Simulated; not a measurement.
Species: Ac2+. Configuration: [Rn] 7s1. Method: scalar-relativistic Kohn-Sham, LDA (Slater exchange, Perdew-Wang correlation), spin-polarised, spherical densities, finite nucleus; open shells are filled with parallel spins first (spin-orbit coupling, left out, can overturn this in heavy ions); Fermi nuclear charge, rms radius 5.6697 fm; computed with a radial shooting solver on a logarithmic mesh with Libxc functionals.

Unscreened Slater integrals over Kohn-Sham orbitals (hartree). They are taken over the spin-up orbitals.

integral,value
"F0(7s,7s)",0.24530
"F0(7s,6p)",0.29414
"G1(7s,6p)",0.033493
"F0(7s,6s)",0.30243
"G0(7s,6s)",0.015019
"F0(7s,5d)",0.31704
"G2(7s,5d)",0.013850
"F0(6p,6p)",0.46234
"F2(6p,6p)",0.25300
"F0(6p,6s)",0.50378
"G1(6p,6s)",0.31571
"F0(6p,5d)",0.56357
"F2(6p,5d)",0.18905
"G1(6p,5d)",0.059316
"G3(6p,5d)",0.055620
"F0(6s,6s)",0.56481
"F0(6s,5d)",0.66417
"G2(6s,5d)",0.12057
"F0(5d,5d)",0.93602
"F2(5d,5d)",0.49603
"F4(5d,5d)",0.33676

Cost: the run behind this needed 0.4 s (wall time) on one thread (processor not recorded).
